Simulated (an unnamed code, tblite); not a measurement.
Species of one formula, C4H9Cl3Ge (singlet), each relaxed with PBE0-D4/def2-SVP in the unnamed code.

The xTB rows come from tblite. Correlated methods freeze 28 core orbitals; core or outer-core shells of Ge are correlated, in sets that lack core-valence functions.

Other spin states weren't relaxed.

A: Ge(tBu)Cl3 (C₄H₉Cl₃Ge)

B: GeCl3(nBu) (C4H9Cl3Ge)

Q: Estimate which lies lowest at each level, and how far above it the others are (kJ/mol).

A: 
```tsv
level	A	B
GFN1-xTB	0.0	6.2
GFN2-xTB	0.0	10.8
HF/STO-3G	15.1	0.0
HF/def2-TZVP	11.6	0.0
PBE-D4/def2-SVP	0.0	15.7
PBE-D4/def2-TZVP	0.0	11.3
r2SCAN-D4/def2-TZVP	0.0	11.2
PBE0-D4/def2-SVP	0.0	13.3
PBE0-D4/def2-TZVP	0.0	8.9
ωB97M-V/def2-TZVP	0.0	11.6
B2PLYP/def2-TZVP	0.0	4.9
RPA@PBE/def2-TZVP	0.0	13.9
MP2/def2-TZVP	0.0	19.5
```
Point groups (tolerance 0.1 Å): A C3v, B not assigned.
